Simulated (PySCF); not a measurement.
Species: ZrF4(tmeda), C6H16F4N2Zr (singlet state).
SMILES: `C[N]1(C)CC[N](C)(C)->[Zr]<-1([F])([F])([F])[F]`

Method: PySCF 2.14.0, density-fitted response routines, TDDFT CAM-B3LYP/def2-SVPD, vertical, gas phase, core orbitals frozen in the response, def2 core potentials past Kr. Geometry: PBE0-D3(BJ)/def2-SVP; no solvent, vibrations or thermal averaging. Spin–orbit coupling is left out.

Computed states:

| state | E (eV) | f |
| --- | --- | --- |
| S1 | 7.17 | 0.071 |
| S2 | 7.34 | 0.0091 |
| S3 | 7.65 | 0.0002 |
| S4 | 7.67 | 0.011 |
| S5 | 7.80 | 0.0005 |
| S6 | 7.85 | 0.0064 |
| S7 | 7.92 | 0.042 |
| S8 | 8.02 | 0.159 |
| S9 | 8.62 | 0.0008 |
| S10 | 8.63 | 0.017 |

Broadening: Gaussians 0.4 eV wide at half height, area fixed by f = 4.319×10⁻⁹ ∫ε dν̃. The width is an assumption, not a result. The curve ends short of the highest state used, and states not computed would add to its high-energy end.

Q: Give the broadened spectrum and its maxima.

A: 
```
λ (nm)  ε (L mol⁻¹ cm⁻¹)
 154.4             13281
 155.6             13357
 156.7             12153
 157.9              9943
 159.1              7453
 160.3              5226
 161.5              3542
 162.7              2456
 163.9              1911
 165.0              1815
 166.2              2079
 167.4              2645
 168.6              3398
 169.8              4177
 171.0              4804
 172.1              5111
 173.3              5075
 174.5              4663
 175.7              3968
 176.9              3134
 178.1              2303
 179.3              1578
 180.4              1052
 181.6               635
 182.8               360
 184.0               192
 185.2                97
 186.4                46
 187.6                21
 188.7                10
```

Maxima: 173 nm (7.18 eV), ε about 5100, made up of S1 (92%); 155 nm (8.00 eV), ε about 14000, made up of S7 (19%) and S8 (78%) (ε in L mol⁻¹ cm⁻¹; maxima over ε = 5, shares over 10%).

Q: Coming from long wavelengths, where does ε first pass 100 L mol⁻¹ cm⁻¹?

A: At about 185 nm (6.70 eV), 0.47 eV below S1.

Q: What would ε be at 8.00 eV, the highest of these maxima, with half the width (0.2 eV)?

A: About 24300 L mol⁻¹ cm⁻¹ against 13500, a factor of about 1.8; a lone state at its own centre would give exactly 2.

The run took 5.0 min wall, 11 min CPU (grids of density and orbitals included) on 2 threads of an Intel Xeon Platinum 8259CL at 2.50 GHz, shared host with 96 logical CPUs at a one-minute load of 44, and the process peaked at 4.1 GiB of memory.
